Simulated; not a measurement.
Molecular dynamics of ClF2H5O2Si

input.yaml

```yaml
crystal:
  periodic: [false, false, false]
  atoms:
    - { symbol: Si, position_ang: [-0.987278, 0.838537, -0.62336] }
    - { symbol: Cl, position_ang: [-1.01258, -1.620426, -0.505076] }
    - { symbol: F, position_ang: [-0.58101, 0.669176, -2.16352] }
    - { symbol: F, position_ang: [-0.895225, 2.477644, -0.548119] }
    - { symbol: H, position_ang: [-2.356913, 0.679167, -0.169551] }
    - { symbol: H, position_ang: [1.134833, -0.394818, 0.636689] }
    - { symbol: O, position_ang: [0.383305, 0.704906, 0.421012] }
    - { symbol: H, position_ang: [0.685824, -1.789446, 0.141224] }
    - { symbol: O, position_ang: [1.493753, -1.409459, 0.667006] }
    - { symbol: H, position_ang: [0.730148, 1.586054, 0.579416] }
    - { symbol: H, position_ang: [1.405143, -1.741534, 1.564278] }
magnetization:
  spin_polarized: true
basis:
  gaussian: { orbitals: def2-SVP }
hamiltonian:
  xc: { name: BHLYP }
md:
  timestep: 0.5
  n_steps: 200
  ensemble: nve
  temperature: 300.0
  initial_velocities: maxwell_boltzmann
  seed: 8316
```

Command:

```bash
$ dft run input.yaml --threads 4 --pin off --max-ram 5120MiB --backend cpu --events-out ev --progress --plain --runs-dir out
```

It starts at the highest image of a converged band. Of that band: Beside the main top the profile has a ripple of under 15 meV (maxima at images 2, 4), which may be a very shallow well or noise. A vibrational analysis at the climbing image gives one clearly imaginary mode, 168i cm⁻¹: a first-order saddle point.

Output, in part (one step line in 4, the closing report, with atoms numbered from 0):

```
md step     0: t =     0.00 fs  T =   300.0 K  F+E_penalty+E_count = -29996.19124264 eV  E_kin = 0.349002 eV  conserved = -29995.84224064 eV  (30 SCF iters)
md step     4: t =     2.00 fs  T =   239.0 K  F+E_penalty+E_count = -29996.11909797 eV  E_kin = 0.278060 eV  conserved = -29995.84103791 eV  (34 SCF iters)
md step     8: t =     4.00 fs  T =   203.4 K  F+E_penalty+E_count = -29996.07800609 eV  E_kin = 0.236628 eV  conserved = -29995.84137770 eV  (34 SCF iters)
md step    12: t =     6.00 fs  T =   191.2 K  F+E_penalty+E_count = -29996.06331066 eV  E_kin = 0.222386 eV  conserved = -29995.84092451 eV  (34 SCF iters)
md step    16: t =     8.00 fs  T =   219.9 K  F+E_penalty+E_count = -29996.09806057 eV  E_kin = 0.255793 eV  conserved = -29995.84226736 eV  (33 SCF iters)
md step    20: t =    10.00 fs  T =   153.0 K  F+E_penalty+E_count = -29996.01871599 eV  E_kin = 0.178012 eV  conserved = -29995.84070378 eV  (34 SCF iters)
md step    24: t =    12.00 fs  T =   169.8 K  F+E_penalty+E_count = -29996.03950690 eV  E_kin = 0.197579 eV  conserved = -29995.84192835 eV  (33 SCF iters)
md step    28: t =    14.00 fs  T =   137.8 K  F+E_penalty+E_count = -29996.00154286 eV  E_kin = 0.160285 eV  conserved = -29995.84125806 eV  (32 SCF iters)
md step    32: t =    16.00 fs  T =   121.7 K  F+E_penalty+E_count = -29995.98284097 eV  E_kin = 0.141610 eV  conserved = -29995.84123051 eV  (27 SCF iters)
md step    36: t =    18.00 fs  T =   153.5 K  F+E_penalty+E_count = -29996.02026875 eV  E_kin = 0.178619 eV  conserved = -29995.84164973 eV  (30 SCF iters)
md step    40: t =    20.00 fs  T =   152.9 K  F+E_penalty+E_count = -29996.01911878 eV  E_kin = 0.177834 eV  conserved = -29995.84128462 eV  (34 SCF iters)
md step    44: t =    22.00 fs  T =   160.6 K  F+E_penalty+E_count = -29996.02867099 eV  E_kin = 0.186862 eV  conserved = -29995.84180886 eV  (34 SCF iters)
md step    48: t =    24.00 fs  T =   141.0 K  F+E_penalty+E_count = -29996.00538230 eV  E_kin = 0.164065 eV  conserved = -29995.84131721 eV  (34 SCF iters)
md step    52: t =    26.00 fs  T =   139.1 K  F+E_penalty+E_count = -29996.00294570 eV  E_kin = 0.161766 eV  conserved = -29995.84117992 eV  (34 SCF iters)
md step    56: t =    28.00 fs  T =   180.2 K  F+E_penalty+E_count = -29996.05101106 eV  E_kin = 0.209584 eV  conserved = -29995.84142747 eV  (34 SCF iters)
md step    60: t =    30.00 fs  T =   199.4 K  F+E_penalty+E_count = -29996.07396573 eV  E_kin = 0.231917 eV  conserved = -29995.84204848 eV  (34 SCF iters)
md step    64: t =    32.00 fs  T =   155.7 K  F+E_penalty+E_count = -29996.02187404 eV  E_kin = 0.181187 eV  conserved = -29995.84068708 eV  (27 SCF iters)
md step    68: t =    34.00 fs  T =   194.0 K  F+E_penalty+E_count = -29996.06771448 eV  E_kin = 0.225666 eV  conserved = -29995.84204882 eV  (34 SCF iters)
md step    72: t =    36.00 fs  T =   161.6 K  F+E_penalty+E_count = -29996.02888261 eV  E_kin = 0.188039 eV  conserved = -29995.84084349 eV  (28 SCF iters)
md step    76: t =    38.00 fs  T =   199.4 K  F+E_penalty+E_count = -29996.07357688 eV  E_kin = 0.231991 eV  conserved = -29995.84158621 eV  (34 SCF iters)
md step    80: t =    40.00 fs  T =   233.6 K  F+E_penalty+E_count = -29996.11329062 eV  E_kin = 0.271812 eV  conserved = -29995.84147845 eV  (34 SCF iters)
md step    84: t =    42.00 fs  T =   241.9 K  F+E_penalty+E_count = -29996.12290581 eV  E_kin = 0.281419 eV  conserved = -29995.84148710 eV  (33 SCF iters)
md step    88: t =    44.00 fs  T =   244.8 K  F+E_penalty+E_count = -29996.12612444 eV  E_kin = 0.284743 eV  conserved = -29995.84138107 eV  (34 SCF iters)
md step    92: t =    46.00 fs  T =   259.6 K  F+E_penalty+E_count = -29996.14369435 eV  E_kin = 0.302056 eV  conserved = -29995.84163809 eV  (30 SCF iters)
md step    96: t =    48.00 fs  T =   264.6 K  F+E_penalty+E_count = -29996.14876100 eV  E_kin = 0.307844 eV  conserved = -29995.84091673 eV  (32 SCF iters)
md step   100: t =    50.00 fs  T =   306.8 K  F+E_penalty+E_count = -29996.19950677 eV  E_kin = 0.356860 eV  conserved = -29995.84264705 eV  (32 SCF iters)
md step   104: t =    52.00 fs  T =   248.0 K  F+E_penalty+E_count = -29996.12897661 eV  E_kin = 0.288521 eV  conserved = -29995.84045565 eV  (31 SCF iters)
md step   108: t =    54.00 fs  T =   303.5 K  F+E_penalty+E_count = -29996.19531728 eV  E_kin = 0.353036 eV  conserved = -29995.84228112 eV  (33 SCF iters)
md step   112: t =    56.00 fs  T =   288.9 K  F+E_penalty+E_count = -29996.17686286 eV  E_kin = 0.336143 eV  conserved = -29995.84072033 eV  (28 SCF iters)
md step   116: t =    58.00 fs  T =   357.6 K  F+E_penalty+E_count = -29996.25868516 eV  E_kin = 0.416063 eV  conserved = -29995.84262175 eV  (32 SCF iters)
md step   120: t =    60.00 fs  T =   322.1 K  F+E_penalty+E_count = -29996.21524678 eV  E_kin = 0.374763 eV  conserved = -29995.84048366 eV  (28 SCF iters)
md step   124: t =    62.00 fs  T =   385.1 K  F+E_penalty+E_count = -29996.29039055 eV  E_kin = 0.448012 eV  conserved = -29995.84237817 eV  (32 SCF iters)
md step   128: t =    64.00 fs  T =   374.7 K  F+E_penalty+E_count = -29996.27683890 eV  E_kin = 0.435953 eV  conserved = -29995.84088617 eV  (33 SCF iters)
md step   132: t =    66.00 fs  T =   441.2 K  F+E_penalty+E_count = -29996.35543451 eV  E_kin = 0.513284 eV  conserved = -29995.84215033 eV  (33 SCF iters)
md step   136: t =    68.00 fs  T =   439.5 K  F+E_penalty+E_count = -29996.35250288 eV  E_kin = 0.511339 eV  conserved = -29995.84116373 eV  (32 SCF iters)
md step   140: t =    70.00 fs  T =   473.5 K  F+E_penalty+E_count = -29996.39284986 eV  E_kin = 0.550786 eV  conserved = -29995.84206376 eV  (32 SCF iters)
md step   144: t =    72.00 fs  T =   468.5 K  F+E_penalty+E_count = -29996.38648272 eV  E_kin = 0.544969 eV  conserved = -29995.84151375 eV  (33 SCF iters)
md step   148: t =    74.00 fs  T =   464.5 K  F+E_penalty+E_count = -29996.38173852 eV  E_kin = 0.540369 eV  conserved = -29995.84136971 eV  (28 SCF iters)
md step   152: t =    76.00 fs  T =   482.6 K  F+E_penalty+E_count = -29996.40336292 eV  E_kin = 0.561453 eV  conserved = -29995.84190973 eV  (33 SCF iters)
md step   156: t =    78.00 fs  T =   480.2 K  F+E_penalty+E_count = -29996.40001142 eV  E_kin = 0.558654 eV  conserved = -29995.84135791 eV  (33 SCF iters)
md step   160: t =    80.00 fs  T =   495.2 K  F+E_penalty+E_count = -29996.41813427 eV  E_kin = 0.576066 eV  conserved = -29995.84206781 eV  (32 SCF iters)
md step   164: t =    82.00 fs  T =   464.0 K  F+E_penalty+E_count = -29996.38051921 eV  E_kin = 0.539732 eV  conserved = -29995.84078725 eV  (26 SCF iters)
md step   168: t =    84.00 fs  T =   523.7 K  F+E_penalty+E_count = -29996.45183528 eV  E_kin = 0.609201 eV  conserved = -29995.84263382 eV  (30 SCF iters)
md step   172: t =    86.00 fs  T =   477.2 K  F+E_penalty+E_count = -29996.39572765 eV  E_kin = 0.555203 eV  conserved = -29995.84052431 eV  (28 SCF iters)
md step   176: t =    88.00 fs  T =   531.9 K  F+E_penalty+E_count = -29996.46118858 eV  E_kin = 0.618742 eV  conserved = -29995.84244669 eV  (33 SCF iters)
md step   180: t =    90.00 fs  T =   505.0 K  F+E_penalty+E_count = -29996.42849358 eV  E_kin = 0.587513 eV  conserved = -29995.84098081 eV  (33 SCF iters)
md step   184: t =    92.00 fs  T =   526.4 K  F+E_penalty+E_count = -29996.45466108 eV  E_kin = 0.612347 eV  conserved = -29995.84231447 eV  (33 SCF iters)
md step   188: t =    94.00 fs  T =   486.5 K  F+E_penalty+E_count = -29996.40651601 eV  E_kin = 0.565992 eV  conserved = -29995.84052416 eV  (27 SCF iters)
md step   192: t =    96.00 fs  T =   552.4 K  F+E_penalty+E_count = -29996.48556546 eV  E_kin = 0.642605 eV  conserved = -29995.84296084 eV  (33 SCF iters)
md step   196: t =    98.00 fs  T =   476.5 K  F+E_penalty+E_count = -29996.39505014 eV  E_kin = 0.554385 eV  conserved = -29995.84066525 eV  (33 SCF iters)
md step   200: t =   100.00 fs  T =   500.2 K  F+E_penalty+E_count = -29996.42381194 eV  E_kin = 0.581930 eV  conserved = -29995.84188184 eV  (30 SCF iters)
Total energy: -29996.42398053 eV, -1102.3482489782 hartree
Atom 0 at    -0.934511     1.290969    -0.632649 Å, force    -1.045038    -0.114077     0.603995 eV/Å
Atom 1 at    -1.066309    -2.180119    -0.547439 Å, force     1.204697    -0.287598     0.701691 eV/Å
Atom 2 at    -0.695777     0.834365    -2.120983 Å, force     0.208809    -0.141044    -0.695981 eV/Å
Atom 3 at    -1.033835     2.891499    -0.667032 Å, force     0.096678    -0.000360     0.018378 eV/Å
Atom 4 at    -2.222730     0.744811    -0.151480 Å, force     0.586255     0.202849    -0.062344 eV/Å
Atom 5 at     1.674748    -0.868801     0.739960 Å, force     0.050675    -1.125611     0.034313 eV/Å
Atom 6 at     0.356015     0.932110     0.304872 Å, force     0.248170    -0.031914     0.132262 eV/Å
Atom 7 at     0.101501    -2.369138     0.094101 Å, force    -0.987963     0.366261    -0.614608 eV/Å
Atom 8 at     1.812447    -1.816979     0.965231 Å, force    -0.573512     1.318635     0.668563 eV/Å
Atom 9 at     0.952917     1.666590     0.440162 Å, force     0.049291     0.008663     0.045242 eV/Å
Atom 10 at     1.662365    -1.807723     1.927424 Å, force     0.161937    -0.195805    -0.831510 eV/Å
Dipole moment:     0.322415     0.325029     0.693717 e Å
```

All steps were run. The conserved energy stayed within 0.17 meV per atom of its start (net change 0.033 meV per atom), so the integration is sound. The kinetic energy rose, since the run started high on the potential surface and went downhill. It ends in pieces (ClH + F2H2OSi + H2O), so much of that is their flight and rotation, not heat. A run of 0.1 ps of so small a system gives no equilibrium averages. The orbitals were unrestricted but ended closed-shell.

Between its relaxed ends the band would form Cl2–H8, H6–O9 and break Si1–Cl2, H6–O7, H8–O9. These pairs go: Cl2–H8 1.83 → 1.35 Å, H6–O9 1.08 → 0.98 Å, Si1–Cl2 2.46 → 3.47 Å, H6–O7 1.35 → 2.27 Å, H8–O9 1.04 → 2.00 Å. In the last frame they stand as after the step (other bonds may differ from the relaxed reactants and products). It ends as ClH + F2H2OSi + H2O. Pairs count as bonded within 1.25 times the sum of covalent radii (0.12 Å more for H–H).

Last frame:

```xyz
11
Properties=species:S:1:pos:R:3
Si -0.934 1.291 -0.633
Cl -1.066 -2.180 -0.547
F -0.696 0.834 -2.121
F -1.034 2.892 -0.667
H -2.223 0.745 -0.151
H 1.675 -0.869 0.740
O 0.356 0.932 0.305
H 0.102 -2.369 0.094
O 1.812 -1.817 0.965
H 0.953 1.667 0.440
H 1.662 -1.808 1.927
```

Run time: 16 min on 4 threads of Arm Neoverse N1, with other jobs on the host, peak memory 0.41 GiB.
